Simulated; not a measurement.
All-electron atom: No I in [Rn] 5f14 7s2. All-electron calculation, Dirac Kohn-Sham, BLYP, spin-unpolarised, spherical densities, finite nucleus; Fermi nuclear charge, rms radius 5.9 fm (estimated from 0.836 A^(1/3) + 0.57 fm). Program: a radial shooting solver on a logarithmic mesh with Libxc functionals.

X-ray form factor f0, the Fourier transform of the density (f0(0) = 102):

sin(theta)/lambda (1/angstrom),f0 (electrons)
0.05,100.527
0.1,96.937
0.15,92.452
0.2,87.640
0.25,82.740
0.3,77.940
0.4,69.176
0.5,61.850
0.6,55.852
0.8,46.745
1,40.136
1.25,33.889
1.5,28.871
2,21.148

Time and hardware: the run behind this took 0.32 s of wall time on one thread (processor not recorded).
